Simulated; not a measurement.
Results of a calculation; reference values are marked as such.
Problem. The mean radii <r> (bohr) of the occupied orbitals of an atom or ion are listed with their occupations. Code: a radial shooting solver on a logarithmic mesh with Libxc functionals. Model: scalar-relativistic Kohn-Sham, r2SCAN, spin-polarised, spherical densities, finite nucleus; meta-GGA in the generalised Kohn-Sham scheme; Fermi nuclear charge, rms radius of each element as measured or else 0.836 A^(1/3) + 0.57 fm.

| orbital | occ. | <r> |
|---|---|---|
| 1s up | 1 | 0.01480 |
| 1s down | 1 | 0.01480 |
| 2s up | 1 | 0.06221 |
| 2s down | 1 | 0.06221 |
| 2p up | 3 | 0.05719 |
| 2p down | 3 | 0.05719 |
| 3s up | 1 | 0.1604 |
| 3s down | 1 | 0.1604 |
| 3p up | 3 | 0.1634 |
| 3p down | 3 | 0.1634 |
| 3d up | 5 | 0.1484 |
| 3d down | 5 | 0.1484 |
| 4s up | 1 | 0.3501 |
| 4s down | 1 | 0.3501 |
| 4p up | 3 | 0.3747 |
| 4p down | 3 | 0.3747 |
| 4d up | 5 | 0.3912 |
| 4d down | 5 | 0.3912 |
| 4f up | 7 | 0.3973 |
| 4f down | 7 | 0.3972 |
| 5s up | 1 | 0.7519 |
| 5s down | 1 | 0.7520 |
| 5p up | 3 | 0.8483 |
| 5p down | 3 | 0.8482 |
| 5d up | 5 | 1.034 |
| 5d down | 5 | 1.031 |
| 6s up | 1 | 1.755 |
| 6s down | 1 | 1.751 |
| 6p up | 3 | 2.165 |
| 6p down | 2 | 2.167 |
| 5f up | 1 | 6.260 |

Name the element and its charge. Open shells, if any, are filled with parallel spins first.

Solution. Z = 87, francium, charge +1: Fr+ in [Hg] 6p5 5f1. The 1s radius gives Z: for a bare nucleus <r> = (2 gamma + 1)/(2Z) with gamma = sqrt(1 - (Z/c)^2), 0.01463 bohr for Z = 87, and screening makes it slightly larger (0.01480 here). The occupations add up to 86, and the charge is Z minus that.

The calculation behind this took 0.32 s of wall time on one thread (processor not recorded).
